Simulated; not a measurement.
Results of a calculation; reference values are marked as such.
Species: Pu2+. Configuration: [Rn] 5f6 (the NIST ground configuration).

Code: a radial shooting solver on a logarithmic mesh with Libxc functionals. Model: scalar-relativistic Kohn-Sham, PBE, spin-polarised, spherical densities, point nucleus; open shells are filled with parallel spins first (spin-orbit coupling, left out, can overturn this in heavy ions).

Energy parts (hartree):
total: -29570.5627
kinetic: 35163.6206
electron-nucleus: -75174.4514
Hartree: 10931.0586
exchange-correlation: -490.7904

Orbitals (lengths in bohr, moments of r in powers of bohr):
orbital,occ.,eigenvalue (hartree),<1/r>,<r>,<r^2>
1s down,1,-4498.969,128.1,0.01320,0.0002455
1s up,1,-4498.969,128.1,0.01320,0.0002455
2s up,1,-848.4627,30.17,0.05542,0.003660
2s down,1,-848.4623,30.17,0.05542,0.003660
2p up,3,-698.8538,24.83,0.05200,0.003317
2p down,3,-698.8534,24.83,0.05200,0.003317
3s up,1,-216.0146,11.09,0.1431,0.02345
3s down,1,-215.9937,11.09,0.1430,0.02345
3p up,3,-174.7342,9.597,0.1479,0.02540
3p down,3,-174.7122,9.598,0.1479,0.02540
3d up,5,-140.2763,8.882,0.1347,0.02119
3d down,5,-140.2593,8.882,0.1347,0.02119
4s up,1,-56.04112,4.845,0.3091,0.1077
4s down,1,-56.02751,4.845,0.3091,0.1078
4p up,3,-42.57785,4.234,0.3340,0.1266
4p down,3,-42.56669,4.233,0.3341,0.1266
4d up,5,-29.49367,3.824,0.3462,0.1378
4d down,5,-29.48139,3.824,0.3462,0.1378
4f up,7,-15.77672,3.483,0.3405,0.1354
4f down,7,-15.75675,3.483,0.3404,0.1353
5s up,1,-12.89379,2.196,0.6398,0.4573
5s down,1,-12.82568,2.203,0.6382,0.4551
5p up,3,-8.70321,1.886,0.7222,0.5851
5p down,3,-8.61194,1.893,0.7199,0.5815
5d up,5,-4.41524,1.567,0.8453,0.8114
5d down,5,-4.30068,1.575,0.8422,0.8060
6s up,1,-2.33617,0.9341,1.412,2.228
6s down,1,-2.21540,0.9247,1.425,2.269
6p up,3,-1.34652,0.7356,1.752,3.453
6p down,3,-1.25327,0.7201,1.785,3.587
5f up,6,-0.59965,0.9840,1.366,2.312
5f down,0,-0.48292,0.9565,1.433,2.608

The highest occupied level is 5f up at -16.317 eV. Spin moment in Bohr magnetons: 6. For comparison, the ionisation energy in NIST's Atomic Spectra Database is 21.1 eV (semi-empirical). In exact Kohn-Sham theory the highest level is minus the ionisation energy, but local and semilocal functionals leave it too shallow, through self-interaction and a potential that decays too fast; potentials with the right tail come closer. The density falls to 0.001 e/bohr^3 at r = 3.73 bohr. Summed over all electrons, <r^2> = 56.68 bohr^2, which gives a Langevin (diamagnetic) susceptibility term of -44.9 x 10^-6 cm^3/mol.

The run behind this took 0.37 s of wall time on one thread (processor not recorded).
